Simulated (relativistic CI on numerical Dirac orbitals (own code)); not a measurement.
**One change at a time: Cf22+**

Base calculation: Dirac-Coulomb-Breit CI, orbitals from a KLI potential per configuration, model QED, unscaled Slater integrals.

Configuration list (outside the closed core [Kr] 4d10): 4f14 5s2 5p6 5d8, 4f14 5s2 5p6 5d7 5f, 4f14 5s2 5p5 5d9, 4f14 5s2 5p6 5d7 6s, 4f14 5s2 5p6 5d7 5g, 4f14 5s 5p6 5d9, 4f14 5s2 5p5 5d8 5f, 4f14 5s2 5p6 5d7 6p, 4f14 5s2 5p6 5d6 5f 6s, 4f14 5s2 5p6 5d6 6s 6p, 4f14 5s2 5p6 5d7 6d, 4f14 5s2 5p5 5d8 5g, 4f14 5s 5p6 5d8 5f, 4f14 5s2 5p5 5d8 6s, 4f14 5s2 5p6 5d7 6f, 4f14 5s2 5p6 5d7 7p, 4f14 5s2 5p6 5d7 7f, 4f14 5s2 5p6 5d7 8p, 4f13 5s2 5p6 5d9, 4f14 5s2 5p5 5d8 7s, 4f14 5s2 5p6 5d6 6s2, 4f14 5s2 5p6 5d5 5f 6s2, 4f14 5s2 5p6 5d5 5g 6s2, 4f14 5s2 5p5 5d6 5f 6s2, 4f14 5p6 5d10, 4f14 5p5 5d10 5f, 4f14 5p6 5d9 6s, 4f14 5p5 5d10 6s, 4f14 5p5 5d9 5f 6s. Double excitations out of closed p, d and f shells are left out; levels of such configurations are missing from the list, as are those of other unlisted configurations, and high levels can miss mixing partners. These lack a partner that the ground configuration has and come out too high: 4f14 5s2 5p5 5d8 5g, 4f14 5s2 5p5 5d8 7s.

The lowest level and the first level of each name with at least 55 % of one term (blank where a level has no safe partner in the second run):

| Level | Base (cm⁻¹) | Shift (cm⁻¹) |
| --- | --- | --- |
| 4f14 5s2 5p6 5d8 3F_4 | 0 | 0 |
| 4f14 5s2 5p6 5d8 3P_0 | 61428 | -2858 |
| 4f14 5s2 5p6 5d8 3F_3 | 116172 | -1529 |
| 4f14 5s2 5p6 5d8 3P_1 | 142773 | +111 |
| 4f14 5s2 5p6 5d8 1G_4 | 146413 | +742 |
| 4f14 5s2 5p6 5d8 3F_2 | 247789 | -2549 |
| 4f14 5s2 5p6 5d8 1S_0 | 302050 | -4615 |
| 4f14 5s2 5p6 5d7 6s 5F_5 | 1070484 | -17452 |
| 4f14 5s2 5p5 5d9 3F°_4 | 1072444 | +28066 |
| 4f14 5s2 5p6 5d7 5f 5I°_8 | 1142230 | -14284 |
| 4f14 5s2 5p6 5d7 6s 5F_4 | 1186303 | -17411 |
| 4f14 5s2 5p5 5d9 3P°_0 | 1205872 |  |

At this charge energies of transitions that change n are usually good to better than 1 %, and those within a shell (Δn = 0) to a few per cent. Terms inside the open d or f shell come out 10 to 20 % too wide with unscaled integrals.

Problem. One thing was changed in a second run, which moved the levels as shown. Which?
A. QED terms removed
B. valence Slater integrals scaled by 0.9
C. Breit term removed
D. configuration mixing switched off
E. only the first 3 configurations

Solution. D. Configuration mixing switched off. Without mixing, levels that were pushed by configurations of the same parity and J return to their single-configuration places.

LS names give the leading component of a level, which can be under half, so a name can repeat, a term be missing and a line seem to break the LS rules.

Two timed runs behind this took 13 s of wall time each, on one thread of AMD EPYC 7R43 (Zen 3). The hosts were shared, so the times are rough.
